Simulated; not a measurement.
`O1[SiH2]P1` and `OP1O[SiH2]1` differ in one atom or group.

PBE0-D4/def2-TZVP geometries, multiplicity 1. Each molecule was computed in one conformer, which needn't be the lowest.

```tsv
property	`O1[SiH2]P1`
HOMO energy (B3LYP/def2-TZVPP) / eV	-7.03
HOMO–LUMO gap (ωB97M-V/def2-TZVPP) / eV	10.09
HOMO–LUMO gap (PBE0/def2-TZVPP) / eV	6.22
HOMO energy (PBE0/def2-TZVPP) / eV	-7.25
LUMO energy (B3LYP/def2-TZVPP) / eV	-1.23
HOMO energy (ωB97M-V/def2-TZVPP) / eV	-9.30
```

(1) Give the same properties after the change, and the shifts. (Estimate.)

Answers

(1) Computed: 
| property | `OP1O[SiH2]1` | shift |
| --- | --- | --- |
| HOMO energy (B3LYP/def2-TZVPP) / eV | -6.51 | 0.52 |
| HOMO–LUMO gap (ωB97M-V/def2-TZVPP) / eV | 8.83 | -1.26 |
| HOMO–LUMO gap (PBE0/def2-TZVPP) / eV | 4.84 | -1.38 |
| HOMO energy (PBE0/def2-TZVPP) / eV | -6.68 | 0.57 |
| LUMO energy (B3LYP/def2-TZVPP) / eV | -2.00 | -0.77 |
| HOMO energy (ωB97M-V/def2-TZVPP) / eV | -8.72 | 0.58 |

With PBE0 the HOMO rises by 0.57 eV and the LUMO falls by 0.81 eV, so the gap narrows by about 1.38 eV. PBE moves the HOMO by 0.54 eV and ωB97M-V by 0.58 eV. The zero-point energy changes by 13.1 kJ/mol with +3 modes.

B3LYP here is the variant with VWN-RPA as its local correlation; programs differ in this.

Wall-clock times of runs on species here (6 to 7 atoms): PBE0-D4/def2-TZVPP single point (2 runs), 1.9 to 2.9 s each; B97M-V/def2-TZVPP single point (2 runs), 7 to 9.5 s each; PBE0-D4/def2-TZVP relaxation (2 runs), 13 to 31 s each; PBE0-D4/def2-TZVP vibrational analysis (2 runs), 44 to 87 s each. They ran on 2 threads of Arm Neoverse V1. The hosts were shared with other jobs. The program was a development build.
